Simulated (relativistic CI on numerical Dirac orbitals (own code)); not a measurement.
Computed by Dirac-Coulomb-Breit CI, orbitals from a KLI potential per configuration, a model potential for QED, unscaled Slater integrals (own radial code, finite nucleus).

CI space (outside the closed core [Kr] 4d10 4f14): 5s2 5p6 5d10, 5s2 5p6 5d9 5f, 5s2 5p6 5d9 6s, 5s2 5p6 5d9 5g, 5s2 5p6 5d9 6p, 5s2 5p5 5d10 5f, 5s2 5p6 5d9 6d, 5s2 5p5 5d10 5g, 5s 5p6 5d10 5f, 5s2 5p5 5d10 6s, 5s2 5p6 5d9 7s, 5s2 5p6 5d9 6f, 5s2 5p6 5d9 7p, 5s2 5p5 5d10 6p, 5s 5p6 5d10 5g, 5s2 5p6 5d9 7d, 5s2 5p6 5d9 6g, 5s2 5p6 5d9 8s, 5s2 5p6 5d9 8p. Double excitations out of closed p, d and f shells are left out; levels of such configurations are missing from the list, as are those of other unlisted configurations, and high levels can miss mixing partners.

At this charge energies of transitions that change n are usually good to better than 1 %, and those within a shell (Δn = 0) to a few per cent.

Outline of the computed level scheme of Bk XX. Lowest level of each configuration: 5s2 5p6 5d10 1S_0 at 0.000 eV; 5s2 5p6 5d9 6s 3D_3 at 112.561 eV; 5s2 5p6 5d9 5f 3P°_0 at 126.801 eV; 5s2 5p6 5d9 6p 3P°_2 at 143.191 eV; 5s2 5p6 5d9 6d 3S_1 at 215.291 eV.

Some strong electric-dipole decays among the lowest 45 levels: 5s2 5p6 5d9 5f 1P°_1 → 5s2 5p6 5d10 1S_0 (6.9e+12 s⁻¹); 5s2 5p6 5d9 6d 3G_4 → 5s2 5p6 5d9 6p 3F°_3 (1.7e+11 s⁻¹); 5s2 5p6 5d9 6p 1P°_1 → 5s2 5p6 5d10 1S_0 (1.7e+11 s⁻¹); 5s2 5p6 5d9 6d 3D_2 → 5s2 5p6 5d9 6p 3P°_2 (1.4e+11 s⁻¹); 5s2 5p6 5d9 6d 3F_3 → 5s2 5p6 5d9 6p 3F°_3 (1.0e+11 s⁻¹); 5s2 5p6 5d9 6d 3G_5 → 5s2 5p6 5d9 6p 3F°_4 (8.8e+10 s⁻¹); 5s2 5p6 5d9 5f 3D°_1 → 5s2 5p6 5d10 1S_0 (8.6e+10 s⁻¹); 5s2 5p6 5d9 6d 3G_5 → 5s2 5p6 5d9 5f 3H°_6 (8.2e+10 s⁻¹).

LS names give the leading component of a level, which can be under half, so a name can repeat, a term be missing and a line seem to break the LS rules.

Cost: the calculation behind this took 1.5 s of wall time on one thread of Intel Xeon 6975P-C (Granite Rapids). The host was shared with other jobs, which can slow a run.
